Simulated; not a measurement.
All-electron atom: the thallium ion Tl4+ in [Xe] 4f14 5d7 5f2 (not the ground configuration). Calculated with a radial shooting solver on a logarithmic mesh with Libxc functionals: scalar-relativistic Kohn-Sham, BLYP, spin-polarised, spherical densities, finite nucleus; open shells are filled with parallel spins first (spin-orbit coupling, left out, can overturn this in heavy ions); Fermi nuclear charge, rms radius 5.4759 fm.

Normalised radial functions P(r) = r R(r), r in bohr:

r,4f up,5d up,5f up
0.003283,0.0000,0.0003,0.0000
0.004413,0.0000,0.0006,0.0000
0.005981,0.0000,0.0013,0.0000
0.008106,0.0001,0.0029,0.0000
0.01099,0.0002,0.0063,0.0000
0.01477,0.0007,0.0134,0.0001
0.02002,0.0020,0.0280,0.0003
0.02713,0.0057,0.0559,0.0010
0.03677,0.0157,0.1049,0.0028
0.04943,0.0402,0.1782,0.0071
0.067,0.0987,0.2718,0.0174
0.0908,0.2219,0.3449,0.0389
0.1231,0.4474,0.3189,0.0780
0.1654,0.7782,0.1237,0.1338
0.2242,1.1716,-0.2225,0.1955
0.3039,1.4612,-0.4970,0.2266
0.4118,1.4721,-0.4087,0.1854
0.5537,1.1873,0.0772,0.0587
0.7504,0.7424,0.6890,-0.1398
1.017,0.3470,1.0100,-0.3601
1.378,0.1135,0.8890,-0.5463
1.853,0.0248,0.5323,-0.6473
2.511,0.0029,0.2052,-0.6234
3.404,0.0002,0.0460,-0.4539
4.613,0.0000,0.0050,-0.2209
6.202,0.0000,0.0002,-0.0646
8.405,0.0000,0.0000,-0.0087

4f up: eigenvalue -174.11 eV, 0 radial nodes, <r> = 0.467 bohr, 90 % of the charge inside 0.744 bohr. 5d up: eigenvalue -70.397 eV, 2 radial nodes at r = 0.186, 0.533 bohr, <r> = 1.25 bohr, 90 % of the charge inside 1.85 bohr. 5f up: eigenvalue -23.209 eV, 1 radial node at r = 0.611 bohr, <r> = 2.48 bohr, 90 % of the charge inside 3.82 bohr.

Time and hardware: the run behind this needed 0.31 s of wall time on one thread (processor not recorded).
